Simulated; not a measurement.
Initial-state core-level shifts of neutral mendelevium when its valence configuration changes from [Rn] 5f13 7s2. All-electron calculation, Dirac Kohn-Sham, PBE, spin-unpolarised, spherical densities, finite nucleus; open shells fill j = l - 1/2 first; Fermi nuclear charge, rms radius 5.89 fm (estimated from 0.836 A^(1/3) + 0.57 fm). Program: a radial shooting solver on a logarithmic mesh with Libxc functionals. Shifts are changes of the shell-averaged eigenvalues in eV (positive: less bound); the change of the density at the nucleus, which sets a Mossbauer isomer shift, is in e/bohr^3, on a base of 1.328e+07.

| valence | 3d | 4s | 5p | 6s | density at nucleus |
|---|---|---|---|---|---|
| 5f12.5 7s2 7p0.5 | -3.940 | -3.944 | -3.901 | -3.206 | +190 |
| 5f13 6d0.5 7s1.5 | +0.039 | +0.038 | +0.046 | +0.083 | -139 |
| 5f12.5 6d1 7s1 7p0.5 | -3.267 | -3.275 | -3.211 | -2.430 | -143 |
| 5f13 7s1 7p1 | -1.351 | -1.353 | -1.359 | -1.406 | -232 |
| 5f13 6d2 | -0.043 | -0.047 | -0.014 | +0.120 | -544 |
| 5f12 7s2 7p1 | -8.072 | -8.073 | -7.959 | -6.435 | +400 |
| 5f12.5 6d0.5 7s2 | -2.932 | -2.937 | -2.882 | -2.130 | +142 |
| 5f13 7p2 | -2.560 | -2.565 | -2.577 | -2.669 | -499 |

Run times: 9 timed runs behind this took 0.16 to 0.21 s of wall time each (median 0.18 s), on one thread (processor not recorded).
